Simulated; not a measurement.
Geometry optimisation, RHF/cc-pVDZ.

The input (input.yaml):

```yaml
crystal:
  periodic: [false, false, false]
  atoms:
    - { symbol: C, position_ang: [-0.6778, -0.5689, 1.5746] }
    - { symbol: Si, position_ang: [-0.5351, -0.1967, -0.2478] }
    - { symbol: Si, position_ang: [1.6433, -0.5108, -0.8624] }
    - { symbol: C, position_ang: [-0.9768, 1.521, -0.8067] }
    - { symbol: S, position_ang: [-0.32942, 2.1881, -2.14546] }
    - { symbol: H, position_ang: [-0.4643, -1.5428, 1.8047] }
    - { symbol: H, position_ang: [-0.063, 0.1313, 2.1721] }
    - { symbol: H, position_ang: [-1.7232, -0.3481, 1.8734] }
    - { symbol: H, position_ang: [-1.3527, -1.1768, -0.9406] }
    - { symbol: H, position_ang: [2.5715, 0.4147, -0.0809] }
    - { symbol: H, position_ang: [2.0768, -1.9091, -0.5243] }
    - { symbol: H, position_ang: [1.86, -0.2696, -2.2912] }
    - { symbol: H, position_ang: [-1.59817, 2.1652, -0.04392] }
basis:
  gaussian: { orbitals: cc-pVDZ }
hamiltonian:
  xc: hf
relax:
  f_tol: 0.015
  max_steps: 40
```

Command:

```bash
$ dft run input.yaml --threads 2 --pin off --max-ram 3072MiB --backend cpu --events-out ev --progress --plain --runs-dir out
```

Where does it end, and by what steps?

The forces met the threshold. The force dipped under the threshold on the way, but the program's further checks kept it going. After 22 steps the energy has fallen by 0.561 eV; S5 moved furthest, 0.90 Å.

| step | energy less start (eV) | largest force component (eV/Å) | accepted |
| --- | --- | --- | --- |
| 0 | 0.0000 | 4.054 | yes |
| 1 | -0.3631 | 1.671 | yes |
| 2 | -0.4378 | 0.706 | yes |
| 3 | -0.5021 | 0.420 | yes |
| 4 | -0.5333 | 0.065 | yes |
| 5 | -0.5413 | 0.092 | yes |
| 6 | -0.5337 | 0.645 | no |
| 7 | -0.5462 | 0.105 | yes |
| 8 | -0.5488 | 0.271 | yes |
| 9 | -0.5515 | 0.203 | yes |
| 10 | -0.5574 | 0.048 | yes |
| 11 | -0.5433 | 0.421 | no |
| 12 | -0.5580 | 0.029 | yes |
| 13 | -0.5585 | 0.170 | yes |
| 14 | -0.5582 | 0.303 | no |
| 15 | -0.5601 | 0.051 | yes |
| 16 | -0.5608 | 0.014 | yes |
| 17 | -0.5611 | 0.065 | yes |
| 18 | -0.5611 | 0.108 | no |
| 19 | -0.5613 | 0.045 | yes |
| 20 | -0.5614 | 0.047 | yes |
| 21 | -0.5614 | 0.037 | yes |
| 22 | -0.5614 | 0.012 | yes |

```xyz
13
Properties=species:S:1:pos:R:3
C -0.698 -0.427 1.624
Si -0.476 -0.248 -0.252
Si 1.763 -0.605 -0.952
C -1.057 1.508 -0.758
S -0.101 2.638 -1.403
H -0.429 -1.436 1.945
H -0.065 0.283 2.161
H -1.737 -0.247 1.913
H -1.394 -1.204 -0.940
H 2.695 0.315 -0.249
H 2.137 -2.006 -0.599
H 1.900 -0.439 -2.422
H -2.106 1.765 -0.586
```

Whether the end is a true minimum wasn't checked by a vibrational analysis.

Time of the run: 66 s on 2 threads of Arm Neoverse V1, with other jobs on the host, peak memory 0.29 GiB.
